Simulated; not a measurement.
The hafnium ion Hf3+, 69 electrons, occupied as [Xe] 4f14 5d1. Calculated with a radial shooting solver on a logarithmic mesh with Libxc functionals: Dirac Kohn-Sham, exchange-only B88, spin-unpolarised, spherical densities, finite nucleus; open shells fill j = l - 1/2 first; Fermi nuclear charge, rms radius 5.347 fm.

X-ray form factor f0, the Fourier transform of the density (f0(0) = 69):

sin(theta)/lambda (1/angstrom),f0 (electrons)
0.05,68.387
0.1,66.648
0.15,64.045
0.2,60.896
0.25,57.494
0.3,54.063
0.4,47.637
0.5,42.102
0.6,37.423
0.8,29.992
1,24.515
1.25,19.887
1.5,17.010
2,13.475

The calculation behind this needed 0.23 s of wall time on one thread (processor not recorded).
